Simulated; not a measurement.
Reactions of `[CH3][Al]([F])[S][SiH3]`.

Program: an electronic-structure code. Geometries: PBE0-D4/def2-TZVP. ΔE: electronic, gas phase. CCSD(T)/CBS is the MP2 limit (def2-TZVPP, def2-QZVPP) plus CCSD(T) − MP2 in def2-TZVPP, frozen cores. This one scheme is used for every species. Functionals use def2-TZVPP. Elements past krypton have def2 core potentials. For Ge, In outer-core shells are correlated without core-valence functions, which leaves a few kJ/mol of doubt a bond. Scalar relativity is left out up to krypton. One conformer a species, not always the lowest.

```
                                                                                               reaction  CCSD(T)/CBS(def2) (kJ/mol)
                         `[CH3][Al]([F])[S][SiH3]` + `COB(C)O` → `COB(C)O[SiH3]` + `[CH3][Al]([F])[SH]`                         -27
                                      `[CH3][Al]([F])[S][SiH3]` + H–F → `[CH3][Al]([F])[F]` + `[SiH3]S`                         -64
                                     `[CH3][Al]([F])[S][SiH3]` + `BOCC` → `CBOCC` + `[F][AlH][S][SiH3]`                          -1
                                   `[CH3][Al]([F])[S][SiH3]` + `BN` → `BN[SiH3]` + `[CH3][Al]([F])[SH]`                          23
                                 `[CH3][Al]([F])[S][SiH3]` + CH₃NH₂ → `C[NH][Al]([CH3])[F]` + `[SiH3]S`                           ?
                                     `[CH3][Al]([F])[S][SiH3]` + H₂O → `[CH3][Al]([OH])[F]` + `[SiH3]S`                         -16
                       `[CH3][Al]([F])[S][SiH3]` + `[OH][GeH3]` → `[CH3][Al]([F])[O][GeH3]` + `[SiH3]S`                         -35
    `[CH3][Al]([F])[S][SiH3]` + `[OH][In]([OH])[OH]` → `[OH][In]([OH])[O][SiH3]` + `[CH3][Al]([F])[SH]`                           ?
                                 `[CH3][Al]([F])[S][SiH3]` + `C#CCC` → `C#CC(C)C` + `[F][AlH][S][SiH3]`                           ?
`[CH3][Al]([F])[S][SiH3]` + `[SiH3][NH][AlH][Cl]` → `[SiH3][N]([SiH3])[AlH][Cl]` + `[CH3][Al]([F])[SH]`                           5
```

(1) Fill in the missing values. (Best estimate.)

Largest T1 diagnostic: 0.017, for `[OH][In]([OH])[OH]`.

## Answers

(1) The program gave: `[CH3][Al]([F])[S][SiH3]` + CH₃NH₂ → `C[NH][Al]([CH3])[F]` + `[SiH3]S`: +30.4 kJ/mol; `[CH3][Al]([F])[S][SiH3]` + `[OH][In]([OH])[OH]` → `[OH][In]([OH])[O][SiH3]` + `[CH3][Al]([F])[SH]`: -40.0 kJ/mol; `[CH3][Al]([F])[S][SiH3]` + `C#CCC` → `C#CC(C)C` + `[F][AlH][S][SiH3]`: +44.6 kJ/mol.

Wall times of runs on species here (2 to 15 atoms): PBE0-D4/def2-TZVPP single point (24 runs), 0.15 to 17 s each on 2 to 4 threads, plus one NVIDIA H100 GPU for 2 of the runs; CCSD(T)/def2-QZVPP single point (5 runs), 0.75 to 29 s each on 2 to 4 threads, plus one NVIDIA H100 GPU for one of the runs; PBE0-D4/def2-TZVP relaxation (24 runs), 0.76 s to 2.4 min each on 2 to 4 threads, plus one NVIDIA H100 GPU for 2 of the runs; PBE0-D4/def2-TZVP vibrational analysis (21 runs), 0.8 s to 5 min each on 2 to 4 threads, plus one NVIDIA H100 GPU for one of the runs. They ran on various AMD EPYC, Arm Neoverse and Intel Xeon processors (where recorded). Some hosts and some GPUs were shared, so the times are rough. The program was a development build.
